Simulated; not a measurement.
Results of a calculation; reference values are marked as such.
Coulomb parameter of the 5f shell of the einsteinium ion Es+ in the model configuration [Rn] 5f9.5 7s1 7p1.5, as a second difference U = [E(n + 0.5) + E(n - 0.5) - 2 E(n)] / (0.5)^2 with all orbitals relaxed. "Bare": the charge of the atom changes with n. "Screened": the 7p shell takes up the change at fixed total charge, which measures U(5f,5f) + U(7p,7p) - 2 U(5f,7p). Code: a radial shooting solver on a logarithmic mesh with Libxc functionals. Model: scalar-relativistic Kohn-Sham, PBE, spin-unpolarised, spherical densities, finite nucleus; Fermi nuclear charge, rms radius 5.85 fm (estimated from 0.836 A^(1/3) + 0.57 fm).

case                  configuration  E - E(n) (eV)
start          [Rn] 5f9.5 7s1 7p1.5          0.000
bare +0.5       [Rn] 5f10 7s1 7p1.5         -9.636
bare -0.5        [Rn] 5f9 7s1 7p1.5         13.097
screened +0.5     [Rn] 5f10 7s1 7p1         -6.819
screened -0.5      [Rn] 5f9 7s1 7p2          8.437

U(bare) = 13.841 eV, U(screened by 7p) = 6.473 eV, against the Slater integral F0(5f,5f) = 22.990 eV with frozen orbitals.

Cost: 5 timed runs behind this took 0.16 s of wall time each, on one thread (processor not recorded).
